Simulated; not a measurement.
Reaction (redistribution): `BNC` + `[Cl][Al]([Cl])[Cl]` → `CNBCl` + `[Cl][AlH][Cl]`

Program: an electronic-structure code. Geometries: PBE0-D4/def2-TZVP. ΔE: electronic, gas phase. CBS: MP2 limit from def2 TZ/QZ plus the TZ coupled-cluster correction, frozen cores. This one scheme is used for every species. Functionals use def2-TZVPP. B3LYP here is the variant with VWN-RPA as its local correlation; programs differ in this. Each species was taken in one conformer, which may not be the lowest.

```
             level  ΔE (kcal/mol)  difference from CCSD(T)/CBS
       LDA (SPW92)           12.2                         -3.5
           PBE0-D4           14.4                         -1.3
          B3LYP-D4           15.2                         -0.5
        r2SCAN0-D4           15.4                         -0.3
          BHLYP-D4           16.1                          0.4
          PBE-QIDH           15.0                         -0.7
           r2SCAN0           15.4                         -0.3
         CAM-B3LYP           14.8                         -0.9
RPA@PBE/def2-TZVPP           14.5                         -1.2
      MP2/def2-SVP           13.7                         -2.0
     HF/def2-TZVPP           16.0                          0.3
    MP2/def2-TZVPP           15.5                         -0.2
SCS-MP2/def2-TZVPP           15.4                         -0.3
CCSD(T)/def2-TZVPP           15.1                         -0.6
     HF/def2-QZVPP           16.1                          0.4
    CCSD/CBS(def2)           16.0                          0.3
       CCSD(T)/CBS           15.7                            0
```

Largest T1 diagnostic among the species: 0.012.

From BLYP to BHLYP (50 % exact exchange), in def2-TZVPP and without D4, ΔE moves by +1.2 kcal/mol. At CCSD(T), def2-SVP lies −2.2 kcal/mol from the extrapolated value and def2-TZVPP −0.6 kcal/mol.

CCSD(T)/CBS has its own doubt, a few kJ/mol and more with outer-core shells, so smaller differences from it don't rank the levels.

Wall times of runs on species here (4 to 9 atoms): CCSD(T)/def2-SVP single point (4 runs), 0.3 to 3.1 s each on 2 to 4 threads; BHLYP-D4/def2-TZVPP single point (4 runs), 0.6 to 3.8 s each on 2 to 4 threads; r2SCAN0-D4/def2-TZVPP single point (4 runs), 0.95 to 6.5 s each on 2 to 4 threads; PBE0-D4/def2-TZVP relaxation (4 runs), 2.1 to 27 s each on 2 to 4 threads; PBE0-D4/def2-TZVP vibrational analysis (4 runs), 11 s to 2 min each on 2 to 4 threads; CCSD(T)/def2-QZVPP single point (2 runs), 18 to 31 s each on 4 threads. They ran on AMD EPYC 9R45 or Arm Neoverse V2 (where recorded). Some hosts were shared, and the program was a development build.
